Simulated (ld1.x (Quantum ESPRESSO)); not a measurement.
revPBE ultrasoft dataset for lead, scalar-relativistic all-electron reference.

```
Element                 : Pb (Z = 82)
Generator               : ld1.x (Quantum ESPRESSO) 7.5
Type                    : ultrasoft
Functional              : revPBE
Relativity              : scalar-relativistic
Frozen core             : [Xe] 4f14 5d10
Valence charge          : 4
Reference configuration : 6s2 6p1 (charge +1)
Partial waves           : 6s (bound): rcut 1.60, rcutus 2.00 bohr; 6s channel at -0.9 Ry: rcut 1.60, rcutus 2.00 bohr; 6p (bound): rcut 2.30, rcutus 3.05 bohr; 6p channel at 4.1 Ry: rcut 2.30, rcutus 3.05 bohr; 6d channel at 0.5 Ry: rcut 1.80, rcutus 2.30 bohr
Local potential         : all-electron potential smoothed inside 1.65 bohr (lloc = -1)
Core correction         : a·sin(br)/r model core inside 1.35 bohr
Augmentation charge     : built from norm-conserving waves at rcut, not smoothed further
```

Calculated quality:

```json
{"Ghost test": "ghost state, extra bound levels that the all-electron valence spectrum of the same l lacks: s at -76.7 eV (other channels not judged); a true bound ghost makes a file unfit for plane-wave use (spherical-Bessel basis up to 400 Ry, 20 bohr box)", "Largest excitation error": "-463 meV (all-electron minus pseudo) for 6s1 6p0, out of 7 test configurations", "Lowest eigenvalue of the overlap operator": "0.11 (p channel)"}
```

Generation and tests took about 2.6 s on one core of a shared server CPU.
